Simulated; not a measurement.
Starting geometry of a relaxation: H6Si6 (intended: SMILES [SiH]1=[SiH][SiH]=[SiH][SiH]=[SiH]1), flat start with 0.03 A of noise.

```xyz
12

Si     2.1711    -0.0008    -0.0048
Si     1.1208    -1.8993     0.0004
Si    -1.0678    -1.9049    -0.0188
Si    -2.2220    -0.0021     0.0015
Si    -1.1265     1.8741     0.0070
Si     1.1007     1.9251     0.0254
H      3.6656    -0.0553     0.0082
H      1.8154    -3.1624     0.0199
H     -1.8243    -3.2094    -0.0443
H     -3.6393     0.0595     0.0003
H     -1.8139     3.1747    -0.0111
H      1.8201     3.2008     0.0162
```
Charge 0, spin multiplicity 1.

Calculation: PBE0-D3(BJ)/def2-TZVP, restricted.

After 9 energy evaluations the energy has fallen by 3.11 kcal/mol and the intended bonds are there. The end point (D3d): minimum.

Final geometry:
```xyz
12

Si     2.1897    -0.0018    -0.1543
Si     1.0918    -1.8975     0.1612
Si    -1.0959    -1.8940    -0.1745
Si    -2.1897     0.0018     0.1544
Si    -1.0918     1.8975    -0.1613
Si     1.0959     1.8940     0.1744
H      3.6624    -0.0041     0.0414
H      1.8279    -3.1738    -0.0298
H     -1.8348    -3.1699     0.0076
H     -3.6625     0.0041    -0.0413
H     -1.8279     3.1737     0.0297
H      1.8348     3.1699    -0.0077
```

Bonds are judged by distance (1.2 times the sum of covalent radii, 1.32 for bridging hydrogen, 1.5 where pieces are held stiffly; atoms across a flat four-ring of two O, N, S or halogen bridges, and doubly bridged s-block atoms, are not joined).
